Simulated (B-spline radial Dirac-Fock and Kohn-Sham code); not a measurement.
## 6p3/2 photoionisation of Bk⁵⁺ near threshold

System: berkelium as Bk⁵⁺, [Rn] 5f6. The computed 6p3/2 threshold is 81.02 eV; without correlation, outer thresholds are uncertain by 1 to 2 eV. With an open shell the threshold is an average over the terms of the final ion.

Input of the calculation (task.json; shells as n, l, electrons):

```json
{"items": [{
  "Z": 97,
  "q": 5,
  "cfg": [[1, 0, 2], [2, 0, 2], [2, 1, 6], [3, 0, 2], [3, 1, 6], [3, 2, 10], [4, 0, 2], [4, 1, 6], [4, 2, 10], [4, 3, 14], [5, 0, 2], [5, 1, 6], [5, 2, 10], [5, 3, 6], [6, 0, 2], [6, 1, 6]],
  "A": 247,
  "rrms": 5.8153,
  "do": ["binding", "quiet", "photo", "scan"],
  "hv": [21.22, 53.0, 189.0, 200, 800, 1253.6, 1320.0, 1810.0, 2000, 2984.4, 3120.0, 5180.0, 8047.8, 30000, 92000.0, 130000.0]
}]}
```

Command: `python xray_run.py task.json out`

Level of theory: independent-particle photoionisation in a Dirac-Hartree-Slater potential with a Latter tail, all multipoles, thresholds from Dirac-Fock ΔSCF; a radial B-spline solver. Interchannel coupling and autoionising resonances are not included, so magnitudes near threshold are approximate.

| kinetic energy (eV) | σ (Mb) | β |
| --- | --- | --- |
| 1.5 | 0.714 | 1.16 |
| 2.3 | 0.694 | 1.12 |
| 3.7 | 0.663 | 1.07 |
| 5.7 | 0.620 | 0.99 |
| 9.0 | 0.561 | 0.87 |
| 14.0 | 0.488 | 0.69 |
| 21.9 | 0.393 | 0.42 |
| 34.2 | 0.300 | 0.09 |
| 53.5 | 0.218 | -0.22 |
| 83.7 | 0.155 | -0.39 |
| 130.9 | 0.106 | -0.32 |
| 204.6 | 0.0685 | -0.11 |
| 319.9 | 0.0451 | 0.20 |

The cross section shows no minimum in this range. It is largest at the lowest energy, 0.714 Mb. β ranges from -0.39 (at 83.7 eV) to 1.16.
